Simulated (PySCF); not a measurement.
**Two-component Hartree-Fock for Bk⁶⁰⁺ (berkelium, charge +60)**

Start: [Kr] 4d1; 4d5/2 filled at m_j = +5/2. Calculated with PySCF 2.14 in an even-tempered Gaussian basis (16 s from 11 bohr⁻², ratio 2.8; 14 p from 14 bohr⁻², ratio 2.8; 9 d from 14 bohr⁻², ratio 2.8; 3 f from 49 bohr⁻², ratio 3): generalised Hartree-Fock with the X2C-1e Hamiltonian and a Gaussian nucleus; one run each with spin-orbit coupling (SO) screened by Boettger's factors, then bare. This is a chosen level, not necessarily the ground level.

```json
{"spinor shell": "1s1/2", "electrons": "2", "ε, screened SO (eV)": "-135868.5", "ε, bare SO (eV)": "-135862.7", "weight of nominal j (bare SO)": "1.000", "rms radius, bare SO (bohr)": "0.0141"}
{"spinor shell": "2s1/2", "electrons": "2", "ε, screened SO (eV)": "-28955.4", "ε, bare SO (eV)": "-28953.5", "weight of nominal j (bare SO)": "1.000", "rms radius, bare SO (bohr)": "0.0570"}
{"spinor shell": "2p1/2", "electrons": "2", "ε, screened SO (eV)": "-28077.4", "ε, bare SO (eV)": "-28186.5", "weight of nominal j (bare SO)": "1.000", "rms radius, bare SO (bohr)": "0.0473"}
{"spinor shell": "2p3/2", "electrons": "4", "ε, screened SO (eV)": "-23076.9", "ε, bare SO (eV)": "-23051.8", "weight of nominal j (bare SO)": "1.000", "rms radius, bare SO (bohr)": "0.0577"}
{"spinor shell": "3s1/2", "electrons": "2", "ε, screened SO (eV)": "-9997.4", "ε, bare SO (eV)": "-9996.8", "weight of nominal j (bare SO)": "1.000", "rms radius, bare SO (bohr)": "0.144"}
{"spinor shell": "3p1/2", "electrons": "2", "ε, screened SO (eV)": "-9610.9", "ε, bare SO (eV)": "-9636.6", "weight of nominal j (bare SO)": "1.000", "rms radius, bare SO (bohr)": "0.136"}
{"spinor shell": "3d3/2", "electrons": "4", "ε, screened SO (eV)": "-7806.0", "ε, bare SO (eV)": "-7823.6", "weight of nominal j (bare SO)": "1.000", "rms radius, bare SO (bohr)": "0.134"}
{"spinor shell": "3d5/2", "electrons": "6", "ε, screened SO (eV)": "-7564.9", "ε, bare SO (eV)": "-7554.2", "weight of nominal j (bare SO)": "1.000", "rms radius, bare SO (bohr)": "0.139"}
{"spinor shell": "4s1/2", "electrons": "2", "ε, screened SO (eV)": "-4689.1", "ε, bare SO (eV)": "-4688.9", "weight of nominal j (bare SO)": "1.000", "rms radius, bare SO (bohr)": "0.302"}
{"spinor shell": "4p1/2", "electrons": "2", "ε, screened SO (eV)": "-4517.9", "ε, bare SO (eV)": "-4526.3", "weight of nominal j (bare SO)": "1.000", "rms radius, bare SO (bohr)": "0.293"}
{"spinor shell": "4p3/2", "electrons": "4", "ε, screened SO (eV)": "-4117.6", "ε, bare SO (eV)": "-4115.4", "weight of nominal j (bare SO)": "1.000", "rms radius, bare SO (bohr)": "0.319"}
{"spinor shell": "4d5/2", "electrons": "1", "ε, screened SO (eV)": "-3795.4", "ε, bare SO (eV)": "-3791.7", "weight of nominal j (bare SO)": "1.000", "rms radius, bare SO (bohr)": "0.313"}
```

Q: Where does 3p3/2 lie, and what is the 3p spin-orbit splitting (bare SO)?

A: At -8380.5 eV, 1256.1 eV above 3p1/2.

```csv
quantity,screened SO,bare SO
E (hartree),-29219.49698,-29225.83610
M_J,5/2,5/2
⟨J²⟩,8.750,8.750
⟨L²⟩,6.275,6.291
⟨S²⟩,1.025,1.041
```

Each row is a mean over spinors that exchange with the open shell spreads, by up to 20.496 eV (4p3/2).

Breit and QED terms are absent; they matter most for the inner s and p1/2 levels.

Densities and radii are taken from the X2C orbitals without a picture-change correction, which distorts them close to the nucleus.
